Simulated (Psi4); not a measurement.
Input for Psi4:
```
memory 2 GB

molecule {
0 1
  O    -0.02311961    0.70996455   -0.01256427
  O     0.02311961   -0.70996455    0.01256427
  H     0.91389752    0.94248526   -0.03262698
  H    -0.91389752   -0.94248526    0.03262698
}

set basis pcseg-2

energy('svwn')
print_variables()
```

Task: Estimate the total energy that SVWN/pcseg-2 (Psi4 1.11) returns for this input.

Result: -150.8905 Eh

Task: What nuclear repulsion energy does SVWN/pcseg-2 give?

Result: 37.3135 Eh

Task: Predict the dipole moment from SVWN/pcseg-2.

Result: 0.00 D, by symmetry. The input holds hydrogen peroxide in its planar trans form (C2h), which is a saddle point; the twisted equilibrium structure has a sizeable dipole.
